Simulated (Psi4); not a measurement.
C6H13, charge +1, singlet, geometry from GFN2-xTB (a state made from the parent by changing its charge). Base run: B3LYP/STO-3G in Psi4.

Psi4 was given this input:
```
memory 2 GB

molecule mol {
1 1
  C     2.295430   -0.421886    0.880919
  C     1.546876   -0.126130   -0.307409
  C     0.441087    0.756802   -0.378294
  C    -0.901946   -0.144096   -0.448338
  C    -2.035779    0.789880   -0.828142
  C    -1.144128   -0.808565    0.891168
  H     1.899504    0.041530    1.781743
  H     2.450162   -1.498402    1.008494
  H     3.321290   -0.057493    0.717056
  H     1.815897   -0.670914   -1.208841
  H     0.342936    1.419340    0.479996
  H     0.415968    1.302532   -1.322352
  H    -0.760644   -0.893413   -1.229772
  H    -2.955800    0.209293   -0.875091
  H    -2.170598    1.574224   -0.088009
  H    -1.882519    1.245159   -1.802596
  H    -1.219364   -0.075096    1.690328
  H    -2.092669   -1.340838    0.847397
  H    -0.373399   -1.531944    1.142214
}

set basis sto-3g
set reference rks

energy('b3lyp')
print_variables()
```

The base run was repeated with changes; each row names its change, and settings that it needs were set with it.

```json
[
 {"change": "base", "basis functions": "43", "E (Eh)": "-233.37527"},
 {"change": "basis = cc-pVDZ-DK; relativity = none (with scf_type pk)", "basis functions": "149", "E (Eh)": "-236.16278"},
 {"change": "basis = cc-pVDZ-DK; relativity = spin-free X2C (with scf_type pk)", "basis functions": "149", "E (Eh)": "-236.25586"}
]
```

Total energies compare only within one method and basis.

Basis sets contracted for a relativistic Hamiltonian are a mismatch without it, so the rows without relativity aren't non-relativistic limits. No row has spin-orbit coupling; sets with core potentials leave out the core electrons.
